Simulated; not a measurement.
Md3+, configuration [Rn] 5f12. Calculated with a radial shooting solver on a logarithmic mesh with Libxc functionals: scalar-relativistic Kohn-Sham, PBE, spin-polarised, spherical densities, point nucleus; open shells are filled with parallel spins first (spin-orbit coupling, left out, can overturn this in heavy ions).

Normalised radial functions P(r) = r R(r), r in bohr:

r,6s up
0.00248,0.1420
0.00382,0.1535
0.005931,0.1404
0.00921,0.0819
0.01419,-0.0318
0.02203,-0.1726
0.0342,-0.2167
0.0531,-0.0133
0.0818,0.2883
0.127,0.1223
0.1972,-0.4092
0.3038,-0.0077
0.4717,0.6124
0.7323,-0.3800
1.137,-1.1040
1.752,-0.5660
2.72,-0.0890
4.223,-0.0032

6s up: eigenvalue -92.481 eV, 5 radial nodes at r = 0.0128, 0.0541, 0.140, 0.305, 0.648 bohr, <r> = 1.21 bohr, 90 % of the charge inside 1.72 bohr.

Timing: the calculation behind this needed 0.83 s of wall time on one thread (processor not recorded).
